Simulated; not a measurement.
The numbers below are computed, except where a source is named.
All-electron atom: U+ in [Rn] 5f3 7s2. Level of theory: Dirac Kohn-Sham, LDA (Slater exchange, Perdew-Wang correlation), spin-unpolarised, spherical densities, finite nucleus; open shells fill j = l - 1/2 first; Fermi nuclear charge, rms radius 5.8571 fm (a radial shooting solver on a logarithmic mesh with Libxc functionals).

Spin-orbit splittings of the eigenvalues, e(l+1/2) - e(l-1/2), with zeta = 2 splitting/(2l+1) and mean radii in bohr:

| shell | occ. | splitting (eV) | zeta (eV) | <r> j=l-1/2 | <r> j=l+1/2 |
|---|---|---|---|---|---|
| 2p | 6 | ? | ? | 0.04578 | 0.05600 |
| 3p | 6 | 880.6 | 587.0 | 0.1383 | 0.1567 |
| 3d | 10 | 178.9 | 71.55 | 0.1351 | 0.1405 |
| 4p | 6 | 229.8 | 153.2 | 0.3184 | 0.3551 |
| 4d | 10 | 42.30 | 16.92 | 0.3518 | 0.3628 |
| 4f | 14 | 11.02 | 3.148 | 0.3521 | 0.3575 |
| 5p | 6 | 54.67 | 36.45 | 0.6945 | 0.7743 |
| 5d | 10 | 8.092 | 3.237 | 0.8686 | 0.8971 |
| 5f | 3 | 0.8434 | 0.2410 | 1.449 | 1.494 |
| 6p | 6 | 9.025 | 6.017 | 1.645 | 1.880 |

Estimate the 2p splitting.

Answer. 3823 eV (zeta = 2548 eV).

The calculation behind this took 0.18 s of wall time on one thread (processor not recorded).
